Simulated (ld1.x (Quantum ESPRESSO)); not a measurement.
berkelium TM: all-electron and pseudo phase curves

```json
{
  "Element": "Bk (Z = 97)",
  "Generator": "ld1.x (Quantum ESPRESSO) 7.5",
  "Type": "norm-conserving Troullier–Martins (Kleinman–Bylander form)",
  "Functional": "PBE",
  "Relativity": "scalar-relativistic",
  "Frozen core": "[Xe] 4f14 5d10",
  "Valence charge": "19",
  "Reference configuration": "5f9 6s2 6p6 6d0 7s1 7p0 (charge +1)",
  "Partial waves": "6s (bound): rc 2.62 bohr; 6p (bound): rc 2.98 bohr; 5f (bound): rc 1.46 bohr; 6d (bound, empty): rc 3.26 bohr",
  "Local potential": "the d channel",
  "Core correction": "Bessel-smoothed model core inside 0.70 bohr"
}
```

Occupied shells without a wave of their own: 7s. They enter only through the test configuration that unscreens the potential, and ld1.x also counts them in the model core charge.

The phase is arctan(r·u′/u) with u = r·R(r), unwrapped; energies in Ry, scanned from -6 to 5 Ry. A pole is an energy at which the radial function vanishes at the test radius. The pseudo phase is shifted by a multiple of π to meet the all-electron one at the reference energy, and phase errors are pseudo minus all-electron; the curves can meet again beyond the range given. Levels narrower than the energy grid can be missing from the lists of poles. n/a: not evaluated, since a narrow level or a reset projector energy made the automatic matching unsafe.

Task: For each channel, where are the poles, and over which energies does the pseudopotential scatter like the atom?

Result:

```
channel  radius (bohr)  reference energy (Ry)  poles, all-electron  poles, pseudo  unbroken range about the reference energy with phases within 0.05 rad  phase error 1 Ry above the reference energy (rad)
      s           3.56                  -4.49                 0.45    -0.06, 3.73                                                                    n/a                                                n/a
      p           3.56                  -2.23          -2.18, 1.75    -2.18, 1.50                                                             below -0.4                                             -0.004
      d           3.56                  -0.48          -0.02, 3.77    -0.02, 3.57                                                              below 1.2                                             -0.004
      f           3.56                  -0.74          -0.72, 2.23    -0.72, 2.40                                                              below 0.5                                             +0.014
```

The potential misses its own reference levels by up to 1.5 eV, so it is not fit for use. ld1.x takes every shell without a wave as core, so the model core holds the 7s electrons as well and exchange and correlation see them twice. This cancels in the reference configuration, but the file is broken for other ones, and its errors say nothing about a proper core correction.

Phases in the p channel:

```tsv
E (Ry)	all-electron	pseudo
-6.00	1.447	1.447
-5.74	1.443	1.443
-5.48	1.440	1.440
-5.22	1.436	1.436
-4.96	1.431	1.431
-4.70	1.427	1.427
-4.44	1.421	1.421
-4.18	1.415	1.415
-3.92	1.408	1.408
-3.66	1.400	1.399
-3.40	1.389	1.389
-3.14	1.377	1.376
-2.88	1.358	1.358
-2.62	1.325	1.324
-2.36	1.165	1.165
-2.10	-1.680	-1.680
-1.84	-1.768	-1.769
-1.58	-1.811	-1.813
-1.32	-1.854	-1.857
-1.06	-1.909	-1.914
-0.80	-1.992	-2.003
-0.54	-2.138	-2.167
-0.28	-2.456	-2.550
-0.02	-3.209	-3.431
0.24	-4.001	-4.137
0.50	-4.343	-4.416
0.76	-4.499	-4.547
1.02	-4.586	-4.624
1.28	-4.643	-4.677
1.54	-4.685	-4.719
1.80	-4.718	-4.755
2.06	-4.748	-4.790
2.32	-4.777	-4.828
2.58	-4.806	-4.874
2.84	-4.839	-4.939
3.10	-4.880	-5.049
3.36	-4.937	-5.291
3.62	-5.027	-6.045
3.88	-5.200	-7.109
4.14	-5.646	-7.478
4.40	-6.677	-7.620
4.66	-7.303	-7.694
4.92	-7.526	-7.741
```

Timing: the run behind this took 2.9 s (wall time) on one thread (processor not recorded).
